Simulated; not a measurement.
Born–Oppenheimer molecular dynamics of Cl₂H₄Sn (7 atoms, charge 0, multiplicity 1). It starts at the highest image of a converged band. Of that band: A structure lower than the last end lies on the path between it and the top, so the climb from that side starts below the end, which may itself be a saddle point or a shallow side well. Neighbouring images differ by up to 1.9 eV, so the band resolves the path poorly. A vibrational analysis at the climbing image gives one clearly imaginary mode, 1254i cm⁻¹: a first-order saddle point.

These are results of an electronic-structure code, RHF/def2-SVP, not measurements.

```json
{
  "ensemble": "NVE (velocity Verlet)",
  "time step": "0.5 fs",
  "steps asked": "200",
  "starting velocities drawn for": "100 K",
  "seed": "7267"
}
```

Frames 1 fs apart, positions in Å, forces in eV/Å.

Velocities at 60 fs (Å/ps):

```
Sn -3.65 0.25 2.71
Cl 8.94 -2.36 -16.90
Cl -0.49 2.12 7.36
H -13.87 -24.04 -6.88
H -7.55 -9.44 3.81
H 62.62 6.07 8.61
H 91.30 6.08 10.52
```

```xyz
7
Properties=species:S:1:pos:R:3:forces:R:3 time_fs=60 energy_less_start_eV=-1.558 T=2510
Sn 0.094 0.192 -0.052 -0.88 0.03 -0.56
Cl -0.632 0.686 2.182 0.86 0.30 -0.32
Cl 1.934 0.305 -1.596 -0.04 0.28 0.94
H -1.021 1.113 -0.921 0.00 0.15 -0.01
H -0.115 -1.442 0.066 0.07 -0.77 -0.04
H 3.997 0.856 1.138 0.01 -0.04 -0.17
H 3.841 1.048 1.839 -0.02 0.04 0.17
7
Properties=species:S:1:pos:R:3:forces:R:3 time_fs=61 energy_less_start_eV=-1.580 T=2544
Sn 0.090 0.192 -0.049 -0.84 -0.31 -0.78
Cl -0.623 0.684 2.165 0.78 0.38 -0.06
Cl 1.933 0.307 -1.589 -0.04 0.29 0.94
H -1.035 1.090 -0.928 -0.01 0.18 -0.03
H -0.123 -1.454 0.070 0.11 -0.54 -0.07
H 4.060 0.862 1.146 0.02 -0.06 -0.24
H 3.932 1.054 1.850 -0.03 0.06 0.24
7
Properties=species:S:1:pos:R:3:forces:R:3 time_fs=62 energy_less_start_eV=-1.595 T=2568
Sn 0.087 0.192 -0.047 -0.80 -0.71 -1.03
Cl -0.614 0.681 2.148 0.70 0.46 0.22
Cl 1.933 0.310 -1.581 -0.04 0.30 0.94
H -1.049 1.069 -0.936 0.00 0.19 -0.03
H -0.129 -1.473 0.072 0.16 -0.25 -0.10
H 4.123 0.867 1.151 -0.01 -0.02 -0.09
H 4.023 1.061 1.864 0.00 0.02 0.09
7
Properties=species:S:1:pos:R:3:forces:R:3 time_fs=63 energy_less_start_eV=-1.598 T=2573
Sn 0.083 0.192 -0.044 -0.78 -1.11 -1.32
Cl -0.605 0.679 2.131 0.61 0.55 0.54
Cl 1.932 0.312 -1.573 -0.04 0.31 0.94
H -1.063 1.049 -0.943 0.02 0.19 -0.02
H -0.133 -1.493 0.074 0.20 0.06 -0.13
H 4.186 0.872 1.156 -0.04 0.05 0.15
H 4.114 1.068 1.878 0.02 -0.05 -0.16
7
Properties=species:S:1:pos:R:3:forces:R:3 time_fs=64 energy_less_start_eV=-1.589 T=2558
Sn 0.079 0.192 -0.042 -0.75 -1.47 -1.65
Cl -0.595 0.677 2.115 0.51 0.65 0.87
Cl 1.932 0.314 -1.565 -0.04 0.32 0.94
H -1.076 1.031 -0.951 0.05 0.18 -0.01
H -0.136 -1.513 0.075 0.24 0.33 -0.15
H 4.248 0.877 1.162 -0.04 0.09 0.32
H 4.205 1.074 1.891 0.03 -0.09 -0.33
7
Properties=species:S:1:pos:R:3:forces:R:3 time_fs=65 energy_less_start_eV=-1.570 T=2530
Sn 0.075 0.192 -0.039 -0.71 -1.77 -2.01
Cl -0.585 0.676 2.098 0.41 0.74 1.24
Cl 1.931 0.317 -1.556 -0.04 0.33 0.93
H -1.090 1.015 -0.959 0.09 0.16 0.02
H -0.136 -1.529 0.075 0.26 0.54 -0.16
H 4.310 0.884 1.171 -0.02 0.09 0.31
H 4.296 1.080 1.901 0.01 -0.09 -0.32
7
Properties=species:S:1:pos:R:3:forces:R:3 time_fs=66 energy_less_start_eV=-1.547 T=2494
Sn 0.071 0.192 -0.037 -0.65 -1.98 -2.41
Cl -0.575 0.674 2.082 0.30 0.85 1.62
Cl 1.931 0.319 -1.547 -0.03 0.34 0.91
H -1.102 1.000 -0.966 0.13 0.13 0.05
H -0.134 -1.541 0.072 0.26 0.66 -0.17
H 4.372 0.891 1.183 -0.02 0.04 0.12
H 4.387 1.085 1.908 0.00 -0.04 -0.13
7
Properties=species:S:1:pos:R:3:forces:R:3 time_fs=67 energy_less_start_eV=-1.521 T=2453
Sn 0.067 0.192 -0.035 -0.57 -2.12 -2.84
Cl -0.565 0.673 2.066 0.19 0.95 2.03
Cl 1.930 0.322 -1.538 -0.02 0.35 0.90
H -1.113 0.987 -0.973 0.17 0.12 0.08
H -0.129 -1.546 0.069 0.25 0.70 -0.16
H 4.434 0.899 1.196 -0.02 -0.03 -0.13
H 4.479 1.089 1.914 0.01 0.03 0.11
7
Properties=species:S:1:pos:R:3:forces:R:3 time_fs=68 energy_less_start_eV=-1.492 T=2409
Sn 0.063 0.191 -0.034 -0.48 -2.18 -3.28
Cl -0.555 0.672 2.051 0.07 1.07 2.46
Cl 1.929 0.325 -1.529 0.00 0.37 0.88
H -1.123 0.974 -0.980 0.19 0.11 0.10
H -0.122 -1.545 0.063 0.23 0.65 -0.15
H 4.495 0.906 1.208 -0.04 -0.06 -0.24
H 4.570 1.094 1.920 0.03 0.06 0.23
7
Properties=species:S:1:pos:R:3:forces:R:3 time_fs=69 energy_less_start_eV=-1.464 T=2365
Sn 0.059 0.190 -0.032 -0.36 -2.18 -3.72
Cl -0.545 0.671 2.036 -0.05 1.18 2.91
Cl 1.929 0.328 -1.520 0.03 0.38 0.85
H -1.131 0.963 -0.985 0.20 0.10 0.11
H -0.113 -1.537 0.057 0.20 0.51 -0.13
H 4.556 0.913 1.217 -0.03 -0.03 -0.14
H 4.662 1.099 1.929 0.02 0.03 0.12
7
Properties=species:S:1:pos:R:3:forces:R:3 time_fs=70 energy_less_start_eV=-1.431 T=2315
Sn 0.055 0.190 -0.031 -0.23 -2.10 -4.16
Cl -0.535 0.670 2.023 -0.17 1.30 3.36
Cl 1.928 0.331 -1.510 0.05 0.40 0.82
H -1.137 0.953 -0.989 0.20 0.11 0.11
H -0.102 -1.525 0.049 0.16 0.29 -0.11
H 4.617 0.919 1.225 0.01 0.03 0.10
H 4.754 1.105 1.939 -0.02 -0.03 -0.11
7
Properties=species:S:1:pos:R:3:forces:R:3 time_fs=71 energy_less_start_eV=-1.392 T=2254
Sn 0.050 0.189 -0.030 -0.08 -1.99 -4.58
Cl -0.525 0.670 2.010 -0.28 1.42 3.80
Cl 1.928 0.334 -1.500 0.09 0.42 0.78
H -1.141 0.943 -0.993 0.17 0.13 0.09
H -0.089 -1.510 0.040 0.11 0.02 -0.08
H 4.678 0.926 1.235 0.06 0.08 0.29
H 4.846 1.110 1.948 -0.07 -0.08 -0.31
```

Of the whole run (100 fs, mean temperature of the second half 2557 K): The conserved energy stayed within 0.046 meV per atom of its start (net change 0.013 meV per atom), so the integration is sound. The kinetic energy rose, since the run started high on the potential surface and went downhill. It ends in pieces (Cl2H2Sn + H2), so much of that is their flight and rotation, not heat. A run of 0.1 ps of so small a system gives no equilibrium averages. The orbitals stay closed-shell, which can raise the energy where a bond breaks towards radicals; this wasn't checked here.

The run took 4.9 min on 1 thread of Arm Neoverse V2, on a shared host, peak memory 0.18 GiB.
